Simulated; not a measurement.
Gas-phase electronic energies from the program, PBE0-D4/def2-TZVP geometries. CCSD(T)/CBS is the MP2 limit (def2-TZVPP, def2-QZVPP) plus CCSD(T) − MP2 in def2-TZVPP, frozen cores. Functionals use def2-TZVPP. HSE06 is defined as in plane-wave codes. One conformer a species, not always the lowest.

Consider the cleavage of the Si–Si bond: `Cl[SiH2][SiH](Cl)Cl` + `CCN` → `CCN[SiH2]Cl` + dichlorosilane.

| level | ΔE (kcal/mol) | difference from CCSD(T)/CBS |
| --- | --- | --- |
| PBE-D4 | -13.1 | 4.6 |
| PBE0-D4 | -14.6 | 3.1 |
| r2SCAN0-D4 | -17.2 | 0.5 |
| HSE06-D4 | -14.5 | 3.2 |
| r2SCANh | -16.8 | 0.9 |
| r2SCAN0 | -17.2 | 0.5 |
| BHLYP | -19.2 | -1.5 |
| MP2/def2-SVP | -20.0 | -2.3 |
| CCSD/def2-SVP | -18.7 | -1.0 |
| CCSD(T)/def2-SVP | -18.4 | -0.7 |
| MP2/def2-TZVPP | -19.8 | -2.1 |
| SCS-MP2/def2-TZVPP | -20.0 | -2.3 |
| CCSD(T)/def2-TZVPP | -18.2 | -0.5 |
| HF/def2-QZVPP | -21.1 | -3.4 |
| MP2/def2-QZVPP | -19.7 | -2.0 |
| HF/CBS(def2) | -21.1 | -3.4 |
| CCSD(T)/CBS | -17.7 | 0 |

Largest T1 diagnostic among the species: 0.010.

In def2-TZVPP, CCSD(T) changes the Hartree–Fock value by +2.6 kcal/mol (the triples alone add +0.4 kcal/mol) and MP2 changes it by +0.9 kcal/mol. Leaving LDA and LC-ωPBE aside and taking each functional with its dispersion term where it has one, the values, not all of them listed here, spread over 5.7 kcal/mol, from CAM-B3LYP-D4 to PBE-D4. LDA lies −2.3 kcal/mol from PBE without D4. From PBE to PBE0 (25 % exact exchange), in def2-TZVPP and without D4, ΔE moves by −1.5 kcal/mol.

CCSD(T)/CBS has its own doubt, a few kJ/mol and more with outer-core shells, so smaller differences from it don't rank the levels.

Wall-clock times of runs on species here (5 to 13 atoms): CCSD(T)/def2-SVP single point (4 runs), 0.55 to 4.4 s each; CAM-B3LYP-D4/def2-TZVPP single point (4 runs), 1.4 to 4.4 s each; MP2/def2-QZVPP single point (4 runs), 7.5 to 30 s each; PBE0-D4/def2-TZVP vibrational analysis (4 runs), 25 s to 3 min each. They ran on 2 to 4 threads of Intel Xeon Platinum 8581C or Intel Xeon at 2.8 GHz (where recorded). Some hosts were shared, and the program was a development build.
